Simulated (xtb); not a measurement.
C7H15, charge +1, singlet, geometry from GFN2-xTB (a state made from the parent by changing its charge); GFN1-xTB (xtb).

Here is a job for xtb.
```
$ xtb mol.xyz --gfn 1 --chrg 1 --json

# file mol.xyz
22

C      3.27790449    -0.65878401    -0.14797488
C      2.41774014     0.44606311     0.19199550
C      1.25602984     0.34861045     1.00834560
C      0.27062355     0.08915205    -0.20998507
C     -1.16049125     0.16520136     0.33253252
C     -2.14559744    -0.15446643    -0.79515247
C     -3.57157510    -0.09230389    -0.25876775
H      2.94274901    -1.61649620     0.24357982
H      4.26082959    -0.42724700     0.28846558
H      3.48590244    -0.71398444    -1.21984346
H      2.64177690     1.40622676    -0.26336795
H      1.21970069    -0.50582601     1.67946187
H      0.95319400     1.26817544     1.50237319
H      0.38869201     0.83947392    -0.99259473
H      0.45664350    -0.89866102    -0.62901747
H     -1.36515437     1.16326665     0.72007792
H     -1.28828776    -0.55153607     1.14423538
H     -2.02750996     0.56441334    -1.60688440
H     -1.94758475    -1.15130467    -1.19123823
H     -3.80176570     0.89933724     0.12135135
H     -4.26703095    -0.32196232    -1.06197173
H     -3.71995989    -0.81471128     0.53941242
```

Output, abridged:

```
   ID    Z sym.   atoms
    1    6 C      1-7
    2    1 H      8-22

           -------------------------------------------------
          |                Calculation Setup                |
           -------------------------------------------------

           -------------------------------------------------
          |                 G F N 1 - x T B                 |
           -------------------------------------------------

          ...................................................
          :                      SETUP                      :
          :.................................................:
          :  # basis functions                  58          :
          :  # atomic orbitals                  58          :
          :  # shells                           44          :
          :  # electrons                        42          :
          :  # halogen bonds                     0          :
          :  max. iterations                   250          :
          :  Hamiltonian                  GFN1-xTB          :
          :  restarted?                      false          :
          :  GBSA solvation                  false          :
          :  PC potential                    false          :
          :  electronic temp.          300.0000000     K    :
          :  accuracy                    1.0000000          :
          :  -> integral cutoff          0.2500000E+02      :
          :  -> integral neglect         0.1000000E-07      :
          :  -> SCF convergence          0.1000000E-05 Eh   :
          :  -> wf. convergence          0.2000000E-04 e    :
          :  Broyden damping             0.4000000          :
          :  net charge                          1          :
          :  unpaired electrons                  0          :
          ...................................................

 iter      E             dE          RMSdq      gap      omega  full diag
   1    -22.6288590 -0.226289E+02  0.770E+00    4.09       0.0  T
   2    -22.7188537 -0.899947E-01  0.462E+00    1.96       1.0  T
   3    -22.7168702  0.198351E-02  0.107E+00    1.78       1.0  T
   4    -22.7224733 -0.560316E-02  0.195E-01    1.30       1.0  T
   5    -22.7233224 -0.849066E-03  0.979E-02    1.65       1.0  T
   6    -22.7235418 -0.219361E-03  0.124E-02    1.56       1.7  T
   7    -22.7235456 -0.386494E-05  0.345E-03    1.57       6.2  T
   8    -22.7235458 -0.197219E-06  0.328E-04    1.57      65.1  T
   9    -22.7235458 -0.150461E-09  0.208E-04    1.57     102.4  T
  10    -22.7235458 -0.752664E-09  0.236E-05    1.57     903.2  T
  11    -22.7235458 -0.161222E-10  0.115E-05    1.57    1849.7  T

   *** convergence criteria satisfied after 11 iterations ***

         :::::::::::::::::::::::::::::::::::::::::::::::::::::
         ::                     SUMMARY                     ::
         :::::::::::::::::::::::::::::::::::::::::::::::::::::
         :: total energy             -22.387917392739 Eh    ::
         :: gradient norm              0.011897869096 Eh/a0 ::
         :: HOMO-LUMO gap              1.573595366426 eV    ::
         ::.................................................::
         :: SCC energy               -22.723545817288 Eh    ::
         :: -> electrostatic           0.100884522577 Eh    ::
         :: repulsion energy           0.343728228799 Eh    ::
         :: dispersion energy         -0.008099804250 Eh    ::
         :: halogen bond corr.         0.000000000000 Eh    ::
         :: add. restraining           0.000000000000 Eh    ::
         :: total charge               1.000000000000 e     ::
         :::::::::::::::::::::::::::::::::::::::::::::::::::::

           -------------------------------------------------
          |                Property Printout                |
           -------------------------------------------------

    * Orbital Energies and Occupations

         #    Occupation            Energy/Eh            Energy/eV
[...]
        32                         -0.2365624              -6.4372
       ...                                ...                  ...
        58                          0.3501680               9.5286
      -------------------------------------------------------------
                  HL-Gap            0.0578286 Eh            1.5736 eV
             Fermi-level           -0.5796215 Eh          -15.7723 eV

  Mulliken/CM5 charges         n(s)   n(p)   n(d)
     1C    -0.08888 -0.23596   1.019  3.070  0.000
     2C     0.16243  0.09151   1.159  2.678  0.000
     3C    -0.02971 -0.13824   1.046  2.984  0.000
     4C     0.00322 -0.10832   1.067  2.930  0.000
     5C    -0.03056 -0.14310   1.047  2.983  0.000
     6C    -0.03118 -0.14532   1.034  2.997  0.000
     7C    -0.07825 -0.23138   1.011  3.068  0.000
     8H     0.08711  0.13999   0.913  0.000  0.000
     9H     0.14216  0.19359   0.858  0.000  0.000
    10H     0.11464  0.16613   0.885  0.000  0.000
    11H     0.09711  0.15301   0.903  0.000  0.000
    12H     0.08621  0.14250   0.914  0.000  0.000
    13H     0.09366  0.14976   0.906  0.000  0.000
    14H     0.06274  0.11973   0.937  0.000  0.000
    15H     0.05910  0.11625   0.941  0.000  0.000
    16H     0.05294  0.10913   0.947  0.000  0.000
    17H     0.05213  0.10842   0.948  0.000  0.000
    18H     0.04300  0.09837   0.957  0.000  0.000
    19H     0.04232  0.09770   0.958  0.000  0.000
    20H     0.04749  0.09981   0.953  0.000  0.000
    21H     0.06511  0.11691   0.935  0.000  0.000
    22H     0.04720  0.09951   0.953  0.000  0.000

Wiberg/Mayer (AO) data.
largest (>0.10) Wiberg bond orders for each atom

 ---------------------------------------------------------------------------
     #   Z sym  total        # sym  WBO       # sym  WBO       # sym  WBO
 ---------------------------------------------------------------------------
     1   6 C    3.984 --     2 C    1.168     8 H    0.974    10 H    0.925
                             9 H    0.872
     2   6 C    3.763 --     3 C    1.226     1 C    1.168    11 H    0.966
                             4 C    0.202
     3   6 C    3.979 --     2 C    1.226    12 H    0.964    13 H    0.957
                             4 C    0.783
     4   6 C    3.942 --    15 H    0.980    14 H    0.971     5 C    0.949
                             3 C    0.783     2 C    0.202
     5   6 C    3.969 --    17 H    0.978    16 H    0.977     6 C    0.972
                             4 C    0.949
     6   6 C    3.982 --     7 C    0.995    18 H    0.979    19 H    0.978
                             5 C    0.972
     7   6 C    3.963 --     6 C    0.995    20 H    0.986    22 H    0.986
                            21 H    0.971
     8   1 H    0.991 --     1 C    0.974
     9   1 H    0.971 --     1 C    0.872
    10   1 H    0.985 --     1 C    0.925
    11   1 H    0.994 --     2 C    0.966
    12   1 H    0.996 --     3 C    0.964
    13   1 H    0.997 --     3 C    0.957
    14   1 H    1.001 --     4 C    0.971
    15   1 H    1.003 --     4 C    0.980
    16   1 H    1.001 --     5 C    0.977
    17   1 H    1.001 --     5 C    0.978
    18   1 H    1.001 --     6 C    0.979
    19   1 H    1.002 --     6 C    0.978
    20   1 H    0.999 --     7 C    0.986
    21   1 H    0.988 --     7 C    0.971
    22   1 H    0.999 --     7 C    0.986
 ---------------------------------------------------------------------------

Topologies differ in total number of bonds
Writing topology from bond orders to xtbtopo.mol

 dipole moment from electron density (au)
     X       Y       Z
   2.7187   0.1922   0.0960  total (Debye):    6.932

           -------------------------------------------------
          | TOTAL ENERGY              -22.387917392739 Eh   |
          | GRADIENT NORM               0.011897869096 Eh/α |
          | HOMO-LUMO GAP               1.573595366426 eV   |
           -------------------------------------------------

normal termination of xtb
```
